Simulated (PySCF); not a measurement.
Ti(OMe)4, SMILES [Ti]([O]C)([O]C)([O]C)[O]C (C4H12O4Ti) (GFN2-xTB optimised geometry):

```
21

Ti    -0.461    -0.187     0.000
O     -0.980    -0.925     1.494
C     -0.689    -2.266     1.752
H      0.403    -2.431     1.755
H     -1.091    -2.541     2.740
H     -1.148    -2.918     0.989
O     -1.179     1.382     0.000
C     -1.337     2.266     1.063
H     -0.453     2.918     1.160
H     -2.216     2.903     0.886
H     -1.484     1.712     2.008
O     -1.006    -1.146    -1.339
C     -2.286    -1.013    -1.869
H     -2.454     0.013    -2.237
H     -2.411    -1.712    -2.710
H     -3.048    -1.248    -1.103
O      1.274    -0.187     0.000
C      2.040     0.596     0.858
H      1.582     0.639     1.864
H      3.048     0.163     0.951
H      2.143     1.621     0.464
```

Computed with B3LYP/def2-SVP in PySCF 2.14.0.

Task: What are the frontier orbital energies and the dipole moment?

Result: HOMO-2 -7.74 eV, HOMO-1 -7.59 eV, HOMO -7.40 eV, LUMO -0.62 eV, LUMO+1 -0.10 eV; dipole moment 1.61 D.

On the same geometry PySCF with PBE/def2-SVP gives HOMO-2 -6.40 eV, HOMO-1 -6.24 eV, HOMO -6.07 eV, LUMO -1.36 eV, LUMO+1 -0.75 eV; dipole moment 1.54 D.

Meta-Löwdin charges at B3LYP/def2-SVP: Ti1 1.25, O2 -0.55, C3 -0.06, H4 0.09, H5 0.10, H6 0.09, O7 -0.53, C8 -0.06, H9 0.09, H10 0.10, H11 0.09, O12 -0.51, C13 -0.06, H14 0.09, H15 0.10, H16 0.09, O17 -0.52, C18 -0.06, H19 0.08, H20 0.10, H21 0.09.
